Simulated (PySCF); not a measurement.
## Distorted geometries of Dy(NCS)3

Dy(NCS)3 (singlet in the valence; each metal's 4f electrons, 9 of them, lie in its core potential, out of spins and levels). PySCF 2.14.0, RKS TPSS, Dy lcecp-1-SVP with ECP55, N def2-SVP, C def2-SVP, S def2-SVP; non-relativistic Hamiltonian with scalar-relativistic core potentials where named; density fitting; no spin-orbit coupling. Relaxed geometry:

```xyz
10

Dy    0.0000    0.0000    0.0000
N     2.1940    0.0000    0.0000
C     3.4101    0.0001    0.0000
S     4.9974    0.0001    0.0000
N    -1.0970    1.9001    0.0000
C    -1.7051    2.9532    0.0000
S    -2.4988    4.3279    0.0000
N    -1.0970   -1.9001    0.0000
C    -1.7050   -2.9532    0.0000
S    -2.4987   -4.3280    0.0000
```

Problem. Order these distorted geometries by energy above the relaxed one, lowest first.
A.
```xyz
10

Dy    0.1043    0.1942    0.0632
N     2.2420   -0.0956   -0.1804
C     3.3977   -0.0772    0.0707
S     4.9596    0.0631    0.2580
N    -1.2468    1.7734   -0.0766
C    -1.5506    2.9481   -0.0901
S    -2.5410    4.1868   -0.0859
N    -1.1797   -1.7856    0.0432
C    -1.7159   -2.8818   -0.0011
S    -2.4696   -4.3253   -0.0009
```
B.
```xyz
10

Dy    0.0076   -0.0137    0.0148
N     2.2172    0.0410   -0.0159
C     3.3839    0.0057   -0.0062
S     5.0343    0.0097   -0.0271
N    -1.1454    1.8986    0.0131
C    -1.7123    2.9631   -0.0020
S    -2.4721    4.3424    0.0003
N    -1.0765   -1.9276    0.0401
C    -1.7160   -2.9685    0.0337
S    -2.5207   -4.3508   -0.0508
```
C.
```xyz
10

Dy   -0.1912    0.0176   -0.0542
N     2.2783    0.0606    0.0052
C     3.3737    0.0339   -0.0065
S     5.0519   -0.0536    0.1875
N    -0.9790    1.9947   -0.0851
C    -1.8973    2.8482    0.0358
S    -2.3984    4.2837    0.0540
N    -1.0566   -1.8690   -0.1505
C    -1.7510   -3.0545    0.0652
S    -2.4304   -4.2615   -0.0515
```

Solution. B (0.22 eV), A (0.95 eV), C (4.16 eV).

Problem. Which forces (eV/Å) act in the one that lies 0.95 eV up?

Solution. 
```
Dy  -0.70 -3.62  0.09
N   -2.88  0.01 -0.25
C    3.06  0.41 -0.03
S    0.56 -0.16  0.30
N    0.84  1.04 -0.11
C   -2.46  0.07  0.00
S    0.60  0.87 -0.03
N    0.56  0.37 -0.10
C   -0.25 -0.17  0.21
S    0.66  1.17 -0.07
```
Forces carry noise of the integration grid, about 0.01 to 0.03 eV/Å.

No frequency check is given that shows the relaxed geometry to be a minimum. An lcecp potential fixes the number of 4f electrons, so in runs with it no electron can move into or out of that shell.

Cost: 4 timed runs behind this (inputs of 10 atoms) needed 11 to 55 s of wall time each, on 4 threads of Arm Neoverse V1. The hosts were shared with other jobs, which can slow a run.
